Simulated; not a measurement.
Consider the hydrogenolysis of a C–C bond: `B[N]([GeH3])CC` + H₂ → `B[N](C)[GeH3]` + CH₄.

Gas-phase electronic energies from the program, PBE0-D4/def2-TZVP geometries. CCSD(T)/CBS is the MP2 limit (def2-TZVPP, def2-QZVPP) plus CCSD(T) − MP2 in def2-TZVPP, frozen cores. This one scheme is used for every species. DFT in def2-TZVPP. For Ge outer-core shells are correlated without core-valence functions, which leaves a few kJ/mol of doubt a bond. Scalar relativity is left out up to krypton. Each species was taken in one conformer, which may not be the lowest.

CCSD(T)/CBS gives -59.8 kJ/mol.

(1) Another level gave -65.0 kJ/mol. Which?
A. LDA (SPW92)/def2-TZVPP
B. PBE-D4/def2-TZVPP
C. revPBE/def2-TZVPP
D. CCSD/def2-TZVPP

Largest T1 diagnostic among the species: 0.013.

Answers

(1) D. CCSD/def2-TZVPP -65.0, revPBE -72.5, PBE-D4 -60.5, LDA (SPW92) -56.0 kJ/mol.

Leaving LDA and LC-ωPBE aside and taking each functional with its dispersion term where it has one, the values, not all of them listed here, spread over 14.4 kJ/mol, from B2PLYP to revPBE-D4. LDA lies +11.4 kJ/mol from PBE without D4. The D4 term adds +10.9 kJ/mol with B3LYP and +6.1 kJ/mol with PBE0; it sums over pairs of atoms, weighted by their polarisabilities, and B3LYP, whose exchange is more repulsive, gets the larger term.

CCSD(T)/CBS has its own doubt, a few kJ/mol and more with outer-core shells, so smaller differences from it don't rank the levels.

B3LYP here is the variant with VWN-RPA as its local correlation; programs differ in this.

Wall times of runs on species here (2 to 15 atoms): revPBE-D4/def2-TZVPP single point (4 runs), 0.1 to 4.9 s each on 2 threads, plus one NVIDIA H100 GPU for one of the runs; PBE0-D4/def2-TZVP vibrational analysis (4 runs), 0.15 s to 2.6 min each on 2 threads, plus one NVIDIA H100 GPU for 2 of the runs. The processor was AMD EPYC 7R13 (where recorded). Some hosts and some GPUs were shared with other jobs. The program was a development build.
